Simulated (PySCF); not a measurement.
# A series of derivatives of F[Si](F)(F)[SiH2]P

Parent skeleton `[F:1][Si:2]([F:3])([F:4])[SiH2:5][PH2:6]`; one hydrogen on atom 5 is replaced by X. Hydrogens on one atom are averaged.

All values are calculated (PySCF 2.14): coordinates at the GFN2-xTB level, shielding tensors at PBE0/pcSseg-1 (GIAO). In vacuum, non-relativistic Hamiltonian, fast rotation and ring inversion assumed for equivalent nuclei, a single conformation.

Scale: ¹⁹F (170.95 ppm) against CFCl3; ²⁹Si (349.16 ppm), ¹H (31.72 ppm) vs TMS; ³¹P (318.38 ppm) against H3PO4 (reference shieldings calculated alike).

Parent (X = H): F1/F3/F4 -127.6, Si2 -41.3, Si5 -104.2, P6 -319.1, H(Si5) 3.87, H(P6) 1.21 ppm. Effects are Δδ = δ(X) − δ(H), positive for deshielding.

Task: Order these by the shift of Si5, most shielded first.
A. X = F
B. X = nPr
C. X = propynyl
D. X = PH2
E. X = cBu
F. X = CH2F

Result: C (+15.3 ppm), D (+26.9 ppm), F (+38.7 ppm), B (+41.6 ppm), E (+48.3 ppm), A (+123.2 ppm).

Task: Order these by the shift of H(P6), most shielded first.
A. X = F
B. X = PH2
C. X = propynyl
D. X = CH2SiH3
E. X = cBu

Result: E (-0.13 ppm), D (+0.07 ppm), B (+0.21 ppm), C (+0.38 ppm), A (+0.55 ppm).

Task: Order these by the shift of F1/F3/F4, most shielded first.
A. X = cBu
B. X = F
C. X = CH2F

Result: B (-4.1 ppm), A (-1.7 ppm), C (+2.6 ppm).

Unscaled 19F shifts against computed CFCl3 carry errors that often reach 10 to 50 ppm. Experimental scales use liquid or dissolved standards, which lie at an offset from isolated H3PO4.

Cost: 10 timed runs behind this (PBE0/pcSseg-1 NMR shielding; inputs of 10 to 20 atoms) took 26 s to 1.7 min of wall time each (median 64 s), on one thread of Arm Neoverse N1 or Intel Xeon at 2.7 GHz. The hosts were shared, so the times are rough.
